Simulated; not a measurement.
The numbers below are computed, except where a source is named.
Problem. Species: the berkelium ion Bk+. Configuration: [Rn] 5f9 7s1. Code: a radial shooting solver on a logarithmic mesh with Libxc functionals. Model: Dirac Kohn-Sham, PBE, spin-unpolarised, spherical densities, point nucleus; open shells fill j = l - 1/2 first. Some entries of the table are withheld. Estimate them.

orbital  occ.  eigenvalue (Ry)  <r^2> (bohr^2)
1s1/2       2        -9702.982       0.0002239
2s1/2       2        -1849.627        0.003270
2p1/2       2        -1785.643             (1)
2p3/2       4        -1417.960             (2)
3s1/2       2        -474.9379         0.02122
3p1/2       2        -446.0183             (3)
3p3/2       4        -360.1080             (4)
3d3/2       4        -315.6322         0.01865
3d5/2       6        -298.7782         0.02024
4s1/2       2        -124.9489         0.09730
4p1/2       2        -111.7485         0.09648
4p3/2       4        -88.75605          0.1228
4d3/2       4        -68.15864          0.1205
4d5/2       6        -64.01839          0.1286
4f5/2       6        -36.88980          0.1186
4f7/2       8        -35.76347          0.1224
5s1/2       2        -28.64090          0.4047
5p1/2       2        -23.32501          0.4347
5p3/2       4        -17.54842          0.5540
5d3/2       4         -9.83857          0.6818
5d5/2       6         -8.98090          0.7320
6s1/2       2         -4.44830             (5)
6p1/2       2         -2.90169           2.509
6p3/2       4         -2.01351           3.515
5f5/2       6         -0.77405           1.876
7s1/2       1         -0.67917           14.82
5f7/2       3         -0.66770           2.060
6d3/2       0         -0.50676           10.27
6d5/2       0         -0.46431           11.71
7p1/2       0         -0.43226           23.20
7p3/2       0         -0.35856           30.65

Solution. 
(1) 2p1/2 <r^2> (bohr^2): 0.002228
(2) 2p3/2 <r^2> (bohr^2): 0.003388
(3) 3p1/2 <r^2> (bohr^2): 0.01897
(4) 3p3/2 <r^2> (bohr^2): 0.02503
(5) 6s1/2 <r^2> (bohr^2): 1.986

Run time: the run behind this took 0.19 s of wall time on one thread (processor not recorded).
